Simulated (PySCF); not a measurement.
## [Hf(Cp)Cl2]+ at several levels of theory

Computed with PySCF 2.14.0 (density fitting, no spin-orbit coupling) at the geometry relaxed with PBE0:

```xyz
13
[Hf(Cp)Cl2]+ (singlet)
Hf    0.0012    0.1864   -0.2335
C     1.1707    0.3448    1.9316
C     0.0627    1.2344    1.9777
C    -1.1323    0.4621    1.9389
C    -0.7643   -0.8983    1.8134
C     0.6630   -0.9709    1.8045
H     2.2259    0.6229    1.9556
H     0.1193    2.3218    2.0789
H    -2.1533    0.8473    1.9709
H    -1.4515   -1.7454    1.7620
H     1.2595   -1.8842    1.7483
Cl    1.9397   -0.2671   -1.4023
Cl   -1.9405   -0.2537   -1.4017
```

```tsv
level	basis	state	HOMO (eV)	gap (eV)	charge on Hf1 (e)	dipole about the centre of mass (D)	largest force component (eV/Å)
PBE0	Hf def2-SVP with ECP60, C def2-SVP, H def2-SVP, Cl def2-SVP	singlet	-12.64	4.38	1.09	4.28	0.07
HF	the same	singlet	-14.85	9.75	1.47	4.93	0.57
wB97X	the same	singlet	-14.83	8.60	1.12	4.38	0.52
```

Charges are Mulliken's, which hang on the basis. The relaxation used the grid (50, 194), these runs (75, 302) or, all-electron (x2c bases, spin-free X2C Hamiltonian), (99, 590).

**Question.** What does PBE0 with Hf def2-TZVP with ECP60, C def2-TZVP, H def2-TZVP, Cl def2-TZVP give here?

**Answer.** state singlet, HOMO (eV) -12.50, gap (eV) 4.42, charge on Hf1 (e) 1.12, dipole about the centre of mass (D) 4.29, largest force component (eV/Å) 0.35. Time: 65 s on 4 threads of AMD EPYC (Zen 3), with other jobs on the host, from free ions and atoms.

In the first row's basis the gap widens with exact exchange: 4.4 eV for PBE0 (a fixed share); 8.6 to 9.7 eV for wB97X, Hartree–Fock (rising or full at long range).

No frequency check is given that shows the relaxed geometry to be a minimum.
